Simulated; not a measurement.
Computed with an electronic-structure code on PBE0-D4/def2-TZVP structures; ΔE is electronic, products minus reactants. CBS: MP2 limit from def2 TZ/QZ plus the TZ coupled-cluster correction, frozen cores. This one scheme is used for every species. Functionals use def2-TZVPP. B3LYP here is the variant with VWN-RPA as its local correlation; programs differ in this. HSE06 is defined as in plane-wave codes. Elements past krypton have def2 core potentials. For Cd outer-core shells are correlated without core-valence functions, which leaves a few kJ/mol of doubt a bond. Each species was taken in one conformer, which may not be the lowest.

Reaction (formal exchange of groups at the Si–C bond): `C#C[SiH3]` + `C[O][Cd][OH]` → `[OH][Cd][O][SiH3]` + `C#CC`

Task: Is it downhill or uphill in electronic energy at CCSD(T)/CBS, and by how much? (Estimate.)

Result: The calculation gave: Downhill: ΔE = -159.7 kJ/mol.

Task: What do these levels give: BLYP-D4, HSE06-D4, BHLYP-D4, ωB97M-V, PBE, B3LYP, CAM-B3LYP, MP2/def2-SVP, MP2/def2-TZVPP, CCSD/def2-TZVPP, MP2/CBS(def2), CCSD/CBS(def2)? (Best estimate.)

Result: the program gave: BLYP-D4 -144.7, HSE06-D4 -155.6, BHLYP-D4 -166.5, ωB97M-V -160.6, PBE -144.6, B3LYP -154.4, CAM-B3LYP -161.4, MP2/def2-SVP -159.1, MP2/def2-TZVPP -166.0, CCSD/def2-TZVPP -161.9, MP2/CBS(def2) -167.1, CCSD/CBS(def2) -163.0 kJ/mol.

Largest T1 diagnostic among the species: 0.017.

Leaving LDA and LC-ωPBE aside and taking each functional with its dispersion term where it has one, the values, not all of them listed here, spread over 25.0 kJ/mol, from BHLYP-D4 to revPBE-D4. LDA lies −8.1 kJ/mol from PBE without D4. At CCSD(T), def2-SVP lies +10.2 kJ/mol from the extrapolated value and def2-TZVPP +1.1 kJ/mol.

Wall-clock times of runs on species here (7 to 8 atoms): BLYP-D4/def2-TZVPP single point (4 runs), 0.6 to 1.9 s each; revPBE-D4/def2-TZVPP single point (4 runs), 0.6 to 1.9 s each; BHLYP-D4/def2-TZVPP single point (4 runs), 0.8 to 2.5 s each; CCSD(T)/def2-SVP single point (4 runs), 0.45 to 8 s each; PBE0-D4/def2-TZVP relaxation (4 runs), 4.9 to 83 s each; CCSD(T)/def2-TZVPP single point (4 runs), 6.5 s to 3.5 min each. They ran on 2 to 4 threads of Arm Neoverse V1 or Arm Neoverse V2 (where recorded). Some hosts were shared, and the program was a development build.
